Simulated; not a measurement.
The gradient vanishes at this geometry of C2H6Si3 (point group Cs).

```xyz
11

Si     2.0158     1.9641     0.1525
Si     0.4459     0.4890     0.0264
C     -0.9042    -1.6865     0.0093
Si    -1.7987    -0.0469    -0.3004
C      0.4098    -1.3733     0.1987
H      1.7238     3.4111    -0.0316
H      3.4363     1.6140     0.4301
H     -1.2897    -2.7119     0.0443
H     -2.4155     0.1091    -1.6559
H     -2.8179     0.3414     0.7255
H      1.1945    -2.1101     0.4011
```
Charge 0, spin multiplicity 1.

Problem. Minimum or saddle, according to PBE/def2-TZVP, restricted as run?

Solution. First-order saddle, 162i cm⁻¹. Harmonic wavenumbers (cm⁻¹): 162i, 107, 141, 273, 326, 361 (the lowest ones). The lowest imaginary mode moves mainly H6, H7. Stepping along it and relaxing lowers the energy by 5.93 kJ/mol: the bonds are kept (that point against this one: Si–Si 2.20/2.35 against 2.16/2.33 Å; sorted bond angles differing by up to 9°; C–Si–Si–Si torsions 137° against 180°), and the point group is then C1 (minimum). Another start of this set ends 57.1 kJ/mol lower than the final point ([CH]1[SiH2][Si]2C[Si@@H]12; C1).
